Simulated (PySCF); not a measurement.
**RaF2(NH3) at several levels of theory**

Computed with PySCF 2.14.0 (density fitting, no spin-orbit coupling) at the geometry relaxed with PBE:

```xyz
7
RaF2(NH3) (singlet)
Ra    0.1325    0.2044    0.2404
F     1.4691   -1.1204   -1.1302
F    -1.6984    0.5998   -1.1878
N    -1.3171   -2.1367   -0.5136
H    -1.9298   -2.9495   -0.3845
H    -1.8294   -1.4210   -1.0679
H    -0.5199   -2.4287   -1.1027
```

```
level                                                     basis    state  HOMO (eV)  gap (eV)  charge on Ra1 (e)  dipole about the centre of mass (D)  largest force component (eV/Å)
  PBE  Ra CRENBL with ECP78, F def2-SVP, N def2-SVP, H def2-SVP  singlet      -5.64      3.91               0.93                                 6.00                            0.06
wB97X                                                  the same  singlet      -9.79     10.04               1.13                                 6.89                            0.39
 PBE0                                                  the same  singlet      -7.42      6.18               1.10                                 6.61                            0.38
 TPSS                                                  the same  singlet      -5.70      4.11               0.99                                 6.22                            0.08
 BP86                                                  the same  singlet      -5.72      4.16               0.95                                 6.03                            0.07
  PBE  Ra cc-pVDZ-X2C, F x2c-SVPall, N x2c-SVPall, H x2c-SVPall  singlet      -5.77      3.93               0.87                                 6.00                            0.22
```

Charges are Mulliken's, which hang on the basis. The relaxation used the grid (50, 194), these runs (75, 302) or, all-electron (x2c bases, spin-free X2C Hamiltonian), (99, 590).

Q: What does PBE with Ra CRENBL with ECP78, F def2-TZVP, N def2-TZVP, H def2-TZVP give here?

A: state singlet, HOMO (eV) -6.13, gap (eV) 4.33, charge on Ra1 (e) 1.30, dipole about the centre of mass (D) 6.73, largest force component (eV/Å) 0.44. Time: 16 s on 2 threads of Arm Neoverse N1, on a shared host, from free ions and atoms.

In the first row's basis the gap widens with exact exchange: 3.9 to 4.2 eV for PBE, TPSS, BP86 (none); 6.2 eV for PBE0 (a fixed share); 10.0 eV for wB97X (rising or full at long range).
